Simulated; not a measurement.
Fr44+, configuration [Kr] 4d7. Method: scalar-relativistic Kohn-Sham, PBE, spin-unpolarised, spherical densities, point nucleus; computed with a radial shooting solver on a logarithmic mesh with Libxc functionals.

Unscreened Slater integrals over Kohn-Sham orbitals (cm^-1).

\begin{tabular}{lr}
integral & value \\ \hline
F0(4d,4d) & 579000 \\
F2(4d,4d) & 294910 \\
F4(4d,4d) & 201000 \\
F0(4d,4p) & 577580 \\
F2(4d,4p) & 295600 \\
G1(4d,4p) & 367110 \\
G3(4d,4p) & 235460 \\
F0(4d,4s) & 590250 \\
G2(4d,4s) & 294390 \\
F0(4d,3d) & 741910 \\
F2(4d,3d) & 219820 \\
F4(4d,3d) & 110600 \\
G0(4d,3d) & 69102 \\
G2(4d,3d) & 88785 \\
G4(4d,3d) & 70204 \\
F0(4p,4p) & 577850 \\
F2(4p,4p) & 300650 \\
F0(4p,4s) & 590150 \\
G1(4p,4s) & 396750 \\
F0(4p,3d) & 732840 \\
F2(4p,3d) & 210020 \\
G1(4p,3d) & 67450 \\
G3(4p,3d) & 68407 \\
F0(4s,4s) & 603850 \\
F0(4s,3d) & 756430 \\
G2(4s,3d) & 72235 \\
F0(3d,3d) & 1355900 \\
F2(3d,3d) & 693930 \\
F4(3d,3d) & 447190 \\
\end{tabular}

Derived for the open shells (J is the average intra-shell exchange parameter used in DFT+U). 4d: Racah B = F2/49 - 5 F4/441 = 3740 cm^-1, C = 35 F4/441 = 15950 cm^-1, C/B = 4.27, F4/F2 = 0.682, J = (F2 + F4)/14 = 35420 cm^-1.

Cost: the calculation behind this took 0.12 s on one thread (processor not recorded).
